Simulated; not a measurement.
`[F][In]([SH])[O][SiH3]` + H₂ → `[F][InH][SH]` + `O[SiH3]` at 400 K and 1 bar (hydrogenolysis of the In–O bond).

Gas-phase electronic energies from the program, PBE0-D4/def2-TZVP geometries. CCSD(T)/CBS adds triple-zeta CCSD(T) − MP2 to the extrapolated MP2 energy (def2 sets, frozen cores). This one scheme is used for every species. Elements past krypton have def2 core potentials. For In outer-core shells are correlated without core-valence functions, which leaves a few kJ/mol of doubt a bond. One conformer a species, not always the lowest.

```csv
species,CCSD(T)/CBS energy (Eh),H − E (kJ/mol),S (J/(mol·K))
`[F][In]([SH])[O][SiH3]`,-1054.15995,145.0,460.1
H₂,-1.17544,38.0,139.0
`[F][InH][SH]`,-688.63795,68.8,340.5
`O[SiH3]`,-366.69042,120.0,276.4
```

H − E and S are ideal-gas, rigid-rotor, harmonic terms from PBE0-D4/def2-TZVP, for one conformer and one mirror image of each species. The MP2-based limit puts H₂ 0.8 mEh under its directly extrapolated value; such offsets cancel only in part. 1 Eh = 2625.50 kJ/mol, R = 8.31446 J/(mol·K).

By hand: ΔE, ΔH, ΔS and ΔG.

ΔE = (-688.63795) + (-366.69042) − (-1054.15995) − (-1.17544) = 0.00702 Eh = 18.4 kJ/mol. Δ(H − E) = 68.8 + 120.0 − 145.0 − 38.0 = 5.8, so ΔH = 24.2 kJ/mol. ΔS = 340.5 + 276.4 − 460.1 − 139.0 = 17.8 J/(mol·K). ΔG = 24.2 − 400 × (17.8)/1000 = 17.1 kJ/mol.

By hand: the equilibrium constant, and the temperature at which ΔG would vanish if ΔH and ΔS stayed fixed.

log₁₀ K = −ΔG/(RT ln 10) = -2.2. ΔG = 0 at ΔH/ΔS = 1360 K, though so small a ΔS makes that figure unsure.

ΔH outweighs TΔS. A doubt of 5 kJ/mol in ΔE shifts log₁₀ K by 0.7 here. Other conformers and mirror images would add mixing entropy, several J/(mol·K) or more a flexible species. Modes under 60 cm⁻¹, often nearly free rotors, make the harmonic entropy too high. These are equilibria of isolated gas molecules and say nothing of rates. Largest T1 diagnostic: 0.016 (customary marks: 0.02 for closed shells, 0.045 for open ones).

Wall times of runs on species here (2 to 9 atoms): PBE0-D4/def2-TZVP relaxation (4 runs), 0.15 to 94 s each; PBE0-D4/def2-TZVP vibrational analysis (4 runs), 0.15 s to 4.4 min each. They ran on 2 to 4 threads of AMD EPYC 7R13 or Arm Neoverse N1 (where recorded). Some hosts were shared, and the program was a development build.
